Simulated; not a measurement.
Reactions of `C[SiH2]O`.

Gas-phase electronic energies from the program, PBE0-D4/def2-TZVP geometries. CCSD(T)/CBS adds triple-zeta CCSD(T) − MP2 to the extrapolated MP2 energy (def2 sets, frozen cores). Small cases extrapolate CCSD(T) itself. Double bonds are as drawn, so ΔE can hold a change between cis and trans. Open shells (•) are unrestricted, without spin–orbit coupling. For Br outer-core shells are correlated without core-valence functions, which leaves a few kJ/mol of doubt a bond. Scalar relativity is left out up to krypton. One conformer a species, not always the lowest.

(1) Order these by ΔE at CCSD(T)/CBS, lowest first. (Estimate.)
A. `C[SiH2]O` + `[SiH3]`• → `[CH2][SiH2]O`• + SiH₄
B. `C[SiH2]O` + `[SiH3]O/C=C\Br` → `C[SiH](O)O[SiH3]` + `C=CBr`
C. `C[SiH2]O` → `[CH3]`• + `O[SiH2]`•
D. `C[SiH2]O` → CH₃OH + `[SiH2]`
E. `C[SiH2]O` + `CBCl` → `CB(Cl)[SiH2]O` + CH₄
F. `C[SiH2]O` → CH₄ + `O[SiH]`
G. `C[SiH2]O` → `[OH]`• + `C[SiH2]`•
H. `C[SiH2]O` + `CC(Cl)/C=C/O` → `O/C=C/[SiH2]O` + `CC(C)Cl`

Largest T1 diagnostic: 0.016, for `O[SiH]`.

Extrapolated directly: `C[SiH2]O` → CH₄ + `O[SiH]`; `C[SiH2]O` → CH₃OH + `[SiH2]`; `C[SiH2]O` → `[CH3]`• + `O[SiH2]`•.

Answers

(1) B (-2.17 eV), H (-0.14 eV), E (+0.23 eV), A (+0.50 eV), F (+1.91 eV), C (+4.18 eV), D (+4.45 eV), G (+5.68 eV).

Wall times of runs on species here: PBE0-D4/def2-TZVP vibrational analysis (15 runs), 0.9 s to 3.4 min each. They ran on 2 to 4 threads of various AMD EPYC and Arm Neoverse processors (where recorded). Some shared hosts; development build.
